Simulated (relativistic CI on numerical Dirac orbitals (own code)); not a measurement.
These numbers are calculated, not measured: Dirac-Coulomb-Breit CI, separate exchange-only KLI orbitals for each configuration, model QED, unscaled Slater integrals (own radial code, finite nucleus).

Configurations in the expansion (outside the closed core [Kr] 4d10 4f14): 5s²5p⁶5d¹⁰, 5s²5p⁶5d⁹5f, 5s²5p⁶5d⁹6s, 5s²5p⁶5d⁹5g, 5s²5p⁵5d¹⁰5f, 5s²5p⁶5d⁹6p, 5s²5p⁵5d¹⁰5g, 5s²5p⁶5d⁹6d, 5s5p⁶5d¹⁰5f, 5s²5p⁵5d¹⁰6s, 5s²5p⁶5d⁹7s, 5s²5p⁶5d⁹6f, 5s5p⁶5d¹⁰5g, 5s²5p⁶5d⁹7p, 5s²5p⁵5d¹⁰6p, 5s²5p⁶5d⁹7d, 5s²5p⁶5d⁹6g, 5p⁶5d¹⁰5f², 5p⁶5d⁹5f³, 5p⁶5d⁹5f²6s, 5p⁶5d⁹5f²5g, 5p⁵5d¹⁰5f³, 5p⁶5d⁹5f²6p, 5p⁵5d¹⁰5f²5g. Double excitations out of closed p, d and f shells are left out; levels of such configurations are missing from the list, as are those of other unlisted configurations, and high levels can miss mixing partners. These lack a partner that the ground configuration has and come out too high: 5s²5p⁶5d⁹6d, 5s²5p⁵5d¹⁰6s, 5s²5p⁶5d⁹7s, 5s²5p⁶5d⁹6f, 5s²5p⁶5d⁹7p.

At this charge energies of transitions that change n are usually good to better than 1 %, and those within a shell (Δn = 0) to a few per cent.

Outline of the computed level scheme of No XXV. Lowest level of each configuration: 5s²5p⁶5d¹⁰ ¹S0 at 0.000 eV; 5s²5p⁶5d⁹5f ³P°0 at 150.615 eV; 5s²5p⁶5d⁹6s ³D3 at 153.268 eV; 5s²5p⁶5d⁹6p ³P°2 at 191.172 eV; 5s²5p⁶5d⁹6d ³S1 at 289.489 eV.

Some strong electric-dipole decays among the lowest 45 levels: 5s²5p⁶5d⁹5f ¹P°1 → 5s²5p⁶5d¹⁰ ¹S0 (4.7e+12 s⁻¹); 5s²5p⁶5d⁹6p ³D°1 → 5s²5p⁶5d¹⁰ ¹S0 (4.0e+12 s⁻¹); 5s²5p⁶5d⁹6p ¹P°1 → 5s²5p⁶5d¹⁰ ¹S0 (1.3e+12 s⁻¹); 5s²5p⁶5d⁹6d ³G4 → 5s²5p⁶5d⁹6p ³F°3 (3.3e+11 s⁻¹); 5s²5p⁶5d⁹6d ³D2 → 5s²5p⁶5d⁹6p ³P°2 (2.6e+11 s⁻¹); 5s²5p⁶5d⁹6d ³G5 → 5s²5p⁶5d⁹5f ³H°6 (2.0e+11 s⁻¹); 5s²5p⁶5d⁹6d ³F3 → 5s²5p⁶5d⁹6p ³F°3 (1.9e+11 s⁻¹); 5s²5p⁶5d⁹6d ³G4 → 5s²5p⁶5d⁹5f ³H°5 (1.8e+11 s⁻¹).

LS names give the leading component of a level, which can be under half, so a name can repeat, a term be missing and a line seem to break the LS rules.

Cost: the calculation behind this took 4.7 s (wall time) on one thread of Intel Xeon 6975P-C (Granite Rapids). The host was shared with other jobs, which can slow a run.
